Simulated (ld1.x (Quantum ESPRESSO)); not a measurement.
# Building the PAW potential for molybdenum (Mo) (LDA (PZ), fully relativistic).

ld1.x (Quantum ESPRESSO) 7.5 was run on this input:

```
&input
   title='Mo', zed=42., rel=2, dft='PZ', iswitch=3,
   config='[Kr] 4d5 5s0.5 5p0', rel_dist='average',
   nld=5, rlderiv=2.75, eminld=-5.0, emaxld=5.0, deld=0.02
 /
 &inputp
   pseudotype=3, lpaw=.true., tm=.true., lloc=-1, rcloc=2.10,
   nlcc=.true., new_core_ps=.true., rcore=2.00,
   which_augfun='PSQ', rmatch_augfun_nc=.true.,
   file_pseudopw='Mo.UPF', file_wfcaegen='ae.wfc', file_wfcncgen='nc.wfc', file_beta='beta', file_chi='chi', file_wfcusgen='us.wfc'
 /
6
5S  1  0   0.50   0.00  2.10  2.55  0.0
5S  1  0   0.00   0.70  2.10  2.55  0.0
4P  2  1   6.00   0.00  1.65  2.05  0.0
5P  3  1   0.00   0.00  1.65  2.05  0.0
4D  3  2   5.00   0.00  1.95  2.05  0.0
4D  3  2   0.00   2.35  1.95  2.05  0.0
 &test
   configts(1)='4p6 4d5 5s0.5 5p0'
 /
```

Command:

```bash
ld1.x < Mo.in > Mo.out
```

Resulting log (shortened: banner, matrices, multipoles, cross overlaps and the repeated all-electron block are left out):

```
[... start of the log left out ...]

     ------------------- End of pseudopotential generation -------------------

     Computing logarithmic derivative in   2.73491

       Warning: n=1, l=0 expected 0 nodes, found 1
       Setting wfc to zero for this iteration
       (This warning will only be printed once per wavefunction)

       Zero norm: self consistency problem; state:  5 (l=  0, j=0.5)
       Zero norm: self consistency problem; state:  5 (l=  0, j=0.5)
       Zero norm: self consistency problem; state:  5 (l=  0, j=0.5)
       Zero norm: self consistency problem; state:  5 (l=  0, j=0.5)
       Zero norm: self consistency problem; state:  5 (l=  0, j=0.5)
       Zero norm: self consistency problem; state:  5 (l=  0, j=0.5)
       Zero norm: self consistency problem; state:  5 (l=  0, j=0.5)
       Zero norm: self consistency problem; state:  5 (l=  0, j=0.5)
       Zero norm: self consistency problem; state:  5 (l=  0, j=0.5)
       Zero norm: self consistency problem; state:  5 (l=  0, j=0.5)
       Zero norm: self consistency problem; state:  5 (l=  0, j=0.5)
       Zero norm: self consistency problem; state:  5 (l=  0, j=0.5)
       Zero norm: self consistency problem; state:  5 (l=  0, j=0.5)
       Zero norm: self consistency problem; state:  5 (l=  0, j=0.5)
       Zero norm: self consistency problem; state:  5 (l=  0, j=0.5)
       Zero norm: self consistency problem; state:  5 (l=  0, j=0.5)
       Zero norm: self consistency problem; state:  5 (l=  0, j=0.5)
       Zero norm: self consistency problem; state:  5 (l=  0, j=0.5)

 %%%%%%%%%%%%%%%%%%%%%%%%%%%%%%%%%%%%%%%%%%%%%%%%%%%%%%%%%%%%%%%%%%%%%%%%%%%%%%
     Error in routine run_pseudo (1):
     Errors in PS-KS equation
 %%%%%%%%%%%%%%%%%%%%%%%%%%%%%%%%%%%%%%%%%%%%%%%%%%%%%%%%%%%%%%%%%%%%%%%%%%%%%%

     stopping ...
```

The run stopped because the pseudo-atom solver did not find the valence states with the expected number of nodes, which is the usual sign of a ghost state.

The run took about 1.4 s on one core of a shared server CPU.
